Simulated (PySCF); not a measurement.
A series of substituents X on one scaffold: BH2-X. Isolated molecules, 0 K electronic values unless said otherwise. One relaxed conformer stands for each flexible species; it need not be the lowest. Strings in code marks are SMILES.

All values below come from B3LYP-D3(BJ)/def2-TZVP // M06-2X/def2-TZVP (PySCF 2.14.0). B3LYP has the VWN-RPA correlation part, as in Gaussian. Delta-SCF ions had no search for a lower state. Excitations are Tamm–Dancoff values on a coarser integration grid. The basis has no diffuse functions, so Rydberg states are missing or too high.

```csv
species,vertical ionisation energy (Delta-SCF) (eV),S1–T1 gap (TDA) (eV),HOMO–LUMO gap (eV),HOMO (eV)
X = methylsulfinyl (`BS(C)=O`),…,1.62,5.41,-6.57
X = amino (`BN`),11.40,…,8.39,-8.41
X = dimethylamino (`CN(C)B`),9.56,1.85,7.17,…
X = methylthio (`BSC`),10.08,1.63,…,…
X = boryl (`BB`),11.27,0.78,6.53,-8.41
X = isocyano (`B[N+]#[C-]`),12.00,0.93,6.09,…
```

Fill in the missing entries.


- X = methylsulfinyl (`BS(C)=O`), vertical ionisation energy (Delta-SCF) (eV): 8.94
- X = amino (`BN`), S1–T1 gap (TDA) (eV): 1.26
- X = dimethylamino (`CN(C)B`), HOMO (eV): -7.22
- X = methylthio (`BSC`), HOMO–LUMO gap (eV): 6.20
- X = methylthio (`BSC`), HOMO (eV): -7.56
- X = isocyano (`B[N+]#[C-]`), HOMO (eV): -9.09
